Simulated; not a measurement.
The numbers below are computed, except where a source is named.
Problem. The mean radii <r> (bohr) of the occupied orbitals of an atom or ion are listed with their occupations. Level of theory: scalar-relativistic Kohn-Sham, r2SCAN, spin-polarised, spherical densities, finite nucleus; meta-GGA in the generalised Kohn-Sham scheme; Fermi nuclear charge, rms radius of each element as measured or else 0.836 A^(1/3) + 0.57 fm (a radial shooting solver on a logarithmic mesh with Libxc functionals).

orbital  occ.      <r>
1s          2  0.01161
2s          2  0.04868
2p          6  0.04691
3s          2   0.1260
3p          6   0.1328
3d         10   0.1216
4s          2   0.2701
4p          6   0.2955
4d         10   0.3054
4f         14   0.2946
5s          2   0.5476
5p          6   0.6224
5d         10   0.7168
6s          2    1.211
6p          6    1.546
5f         14    1.043

Name the element and its charge. Open shells, if any, are filled with parallel spins first.

Solution. Z = 102, nobelium, charge +2: No2+ in [Rn] 5f14. The 1s radius gives Z: for a bare nucleus <r> = (2 gamma + 1)/(2Z) with gamma = sqrt(1 - (Z/c)^2), 0.01145 bohr for Z = 102, and screening makes it slightly larger (0.01161 here). The occupations add up to 100, and the charge is Z minus that.

The calculation behind this took 0.31 s on one thread (processor not recorded).
